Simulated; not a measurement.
At+, 84 electrons, occupied as [Xe] 4f14 5d10 6s1.5 6p4.5 (fractional occupations, a model configuration). Method: scalar-relativistic Kohn-Sham, SCAN, spin-unpolarised, spherical densities, finite nucleus; meta-GGA in the generalised Kohn-Sham scheme; Fermi nuclear charge, rms radius 5.5391 fm; computed with a radial shooting solver on a logarithmic mesh with Libxc functionals.

Local quantities along the radius. ELF = 1/(1 + alpha^2) is the electron localisation function; alpha = (tau - tau_W)/tau_unif compares the Pauli kinetic energy density with that of the uniform gas; 4 pi r^2 rho is in e/bohr. tau is taken from the large components.

r (bohr),ELF,alpha,4 pi r^2 rho
0.000686,1.000,0.02001,8.594
0.0007987,1.000,0.02071,10.71
0.0009298,1.000,0.02159,13.31
0.001074,0.999,0.02261,16.29
0.00125,0.999,0.02394,20.07
0.001455,0.999,0.02559,24.60
0.001694,0.999,0.02765,29.97
0.001972,0.999,0.03026,36.27
0.002296,0.999,0.03358,43.54
0.002673,0.999,0.03786,51.79
0.003087,0.998,0.04313,60.44
0.003594,0.997,0.05047,70.30
0.004184,0.996,0.06043,80.62
0.00487,0.995,0.07423,90.95
0.00567,0.991,0.09385,100.7
0.006601,0.985,0.1225,109.2
0.007684,0.973,0.1653,115.6
0.008874,0.951,0.2268,119.2
0.01033,0.904,0.3266,120.0
0.01203,0.812,0.4810,117.8
0.014,0.666,0.7088,113.5
0.0163,0.497,1.007,108.8
0.01898,0.375,1.292,106.1
0.02209,0.334,1.412,107.8
0.02551,0.374,1.295,114.9
0.0297,0.486,1.029,127.8
0.03458,0.622,0.7791,143.7
0.04025,0.717,0.6289,157.3
0.04686,0.743,0.5888,163.1
0.05455,0.691,0.6686,158.3
0.06351,0.553,0.8985,145.3
0.07335,0.406,1.211,132.7
0.08539,0.350,1.363,127.9
0.0994,0.436,1.138,135.4
0.1157,0.601,0.8152,148.7
0.1347,0.704,0.6484,154.0
0.1568,0.685,0.6786,141.4
0.1826,0.511,0.9786,115.5
0.2109,0.323,1.449,94.61
0.2455,0.322,1.450,89.48
0.2858,0.521,0.9588,98.92
0.3327,0.690,0.6698,106.1
0.3873,0.713,0.6339,97.01
0.4509,0.608,0.8037,74.01
0.5249,0.407,1.206,50.62
0.6062,0.314,1.478,37.08
0.7057,0.416,1.184,31.32
0.8215,0.614,0.7926,28.47
0.9564,0.675,0.6936,23.95
1.113,0.591,0.8316,17.67
1.296,0.433,1.144,11.94
1.509,0.350,1.363,8.092
1.743,0.371,1.303,5.906
2.029,0.467,1.069,4.427
2.362,0.622,0.7791,3.267
2.75,0.664,0.7117,2.186
3.201,0.590,0.8329,1.257
3.726,0.422,1.170,0.6041
4.338,0.212,1.927,0.2353
5.01,0.069,3.687,0.07699
5.832,0.013,8.628,0.01824
6.79,0.002,24.65,0.003196
7.904,0.000,88.58,0.0003981

On this mesh the ELF has minima near r = 0.022, 0.085, 0.25, 0.61, 1.5 bohr, which separate the shells, and maxima near 0.047 (0.74), 0.13 (0.70), 0.39 (0.71), 0.96 (0.68), 2.7 (0.66).

Run time: the run behind this took 0.15 s of wall time on one thread of Arm Neoverse V2. The host was shared with other jobs, which can slow a run.
